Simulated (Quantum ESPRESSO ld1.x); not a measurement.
Results of a calculation; reference values are marked as such.
Task: All-electron atom: the fermium ion Fm5+ in [Rn] 5f9. Code: ld1.x of Quantum ESPRESSO 7.5. Model: Dirac Kohn-Sham, revPBE, spin-unpolarised, spherical densities, point nucleus; open shells fill j = l - 1/2 first. Some entries of the table are withheld. Estimate them.

| orbital | occ. | eigenvalue (hartree) | <r> (bohr) |
|---|---|---|---|
| 1s1/2 | 2 | -5241.83 | (1) |
| 2s1/2 | 2 | -1013.33 | 0.04936 |
| 2p1/2 | 2 | -979.020 | 0.03949 |
| 2p3/2 | 4 | -763.818 | 0.05089 |
| 3s1/2 | 2 | -264.190 | 0.1292 |
| 3p1/2 | 2 | -248.737 | 0.1208 |
| 3p3/2 | 4 | -198.063 | 0.1412 |
| 3d3/2 | 4 | -174.710 | 0.1211 |
| 3d5/2 | 6 | -164.996 | 0.1270 |
| 4s1/2 | 2 | -72.2551 | 0.2787 |
| 4p1/2 | 2 | -65.1527 | 0.2759 |
| 4p3/2 | 4 | -51.3934 | 0.3147 |
| 4d3/2 | 4 | -40.4534 | (2) |
| 4d5/2 | 6 | -38.0159 | (3) |
| 4f5/2 | 6 | (4) | 0.3022 |
| 4f7/2 | 8 | (5) | 0.3074 |
| 5s1/2 | 2 | -18.4889 | 0.5662 |
| 5p1/2 | 2 | -15.5700 | 0.5834 |
| 5p3/2 | 4 | -11.9959 | 0.6639 |
| 5d3/2 | 4 | -7.77958 | 0.7232 |
| 5d5/2 | 6 | -7.24665 | 0.7499 |
| 6s1/2 | 2 | -4.46355 | 1.208 |
| 6p1/2 | 2 | -3.54144 | 1.317 |
| 6p3/2 | 4 | -2.88236 | 1.522 |
| 5f5/2 | 6 | (6) | 0.9846 |
| 5f7/2 | 3 | (7) | 1.007 |

Result: 
(1) 1s1/2 <r> (bohr): 0.01196
(2) 4d3/2 <r> (bohr): 0.3084
(3) 4d5/2 <r> (bohr): 0.3195
(4) 4f5/2 eigenvalue (hartree): -23.6038
(5) 4f7/2 eigenvalue (hartree): -22.9267
(6) 5f5/2 eigenvalue (hartree): -2.57210
(7) 5f7/2 eigenvalue (hartree): -2.48712

Time and hardware: the calculation behind this took 0.92 s (wall time) on one thread (processor not recorded).
